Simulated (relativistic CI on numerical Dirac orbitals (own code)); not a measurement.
Sensitivity of the levels of Lv LVIII to α and to the nuclear radius

Method of calculation: Dirac-Coulomb-Breit CI, KLI orbitals optimised for each configuration, derivatives by finite differences, unscaled Slater integrals, QED left out (own radial code, finite nucleus).

Configuration list (outside the closed core [Ar] 3d10 4s2): 4p⁶4d¹⁰4f¹³, 4p⁶4d⁹4f¹⁴, 4p⁶4d¹⁰4f¹²5s, 4p⁶4d¹⁰4f¹¹5s², 4p⁵4d¹⁰4f¹⁴, 4p⁶4d¹⁰4f¹²5p, 4p⁶4d⁹4f¹³5s, 4p⁶4d⁹4f¹²5s². Levels of other configurations are missing.

With x = (α/α₀)² − 1 an excitation energy changes as ω = ω₀ + qx; K = 2q/ω₀ is the relative enhancement. Terms are leading LS components, so labels can repeat. The field-shift factor is F = δν/δ⟨r²⟩ for the transition from the lowest level.

Lowest level 4p⁶4d¹⁰4f¹³ ²F°7/2.

```csv
Level,ω₀ (cm⁻¹),q (cm⁻¹),K,F (GHz/fm²)
4p⁶4d¹⁰4f¹³ ²F°5/2,373308,338600,1.81,189
4p⁶4d¹⁰4f¹²5s ⁴H13/2,3696092,-7.029e+06,-3.8,57700
4p⁶4d¹⁰4f¹²5s ²H11/2,3717040,-7.012e+06,-3.77,57600
4p⁶4d¹⁰4f¹²5s ⁴F9/2,3718920,-7.026e+06,-3.78,57700
4p⁶4d¹⁰4f¹²5s ²F7/2,3732591,-7.014e+06,-3.76,57600
4p⁶4d¹⁰4f¹²5s ²D5/2,3796848,-7.02e+06,-3.7,57700
4p⁶4d¹⁰4f¹²5s ²D3/2,3802194,-7.013e+06,-3.69,57700
4p⁶4d¹⁰4f¹²5s ²S1/2,3920879,-7.009e+06,-3.58,57700
4p⁶4d¹⁰4f¹²5s ⁴H11/2,4068990,-6.683e+06,-3.28,57900
4p⁶4d¹⁰4f¹²5s ⁴H9/2,4070827,-6.682e+06,-3.28,57900
4p⁶4d¹⁰4f¹²5s ⁴F7/2,4091113,-6.685e+06,-3.27,57900
4p⁶4d¹⁰4f¹²5s ²G9/2,4096013,-6.679e+06,-3.26,57900
4p⁶4d¹⁰4f¹²5s ⁴F5/2,4104788,-6.677e+06,-3.25,57900
4p⁶4d¹⁰4f¹²5s ²F7/2,4107371,-6.672e+06,-3.25,57800
4p⁶4d¹⁰4f¹²5s ⁴P5/2,4165048,-6.678e+06,-3.21,57900
4p⁶4d¹⁰4f¹²5s ⁴F3/2,4170092,-6.676e+06,-3.2,57900
4p⁶4d¹⁰4f¹²5s ²I13/2,4173811,-6.692e+06,-3.21,57900
4p⁶4d¹⁰4f¹²5s ²I11/2,4177219,-6.687e+06,-3.2,57900
4p⁶4d¹⁰4f¹²5s ⁴P3/2,4207712,-6.676e+06,-3.17,57900
4p⁶4d¹⁰4f¹²5s ²P1/2,4221253,-6.667e+06,-3.16,57800
4p⁶4d¹⁰4f¹²5s ⁴H7/2,4451238,-6.345e+06,-2.85,58100
4p⁶4d¹⁰4f¹²5s ²H9/2,4462918,-6.335e+06,-2.84,58000
4p⁶4d¹⁰4f¹²5s ⁴F3/2,4517445,-6.344e+06,-2.81,58100
```

At this charge energies of transitions that change n are usually good to better than 1 %, and those within a shell (Δn = 0) to a few per cent.
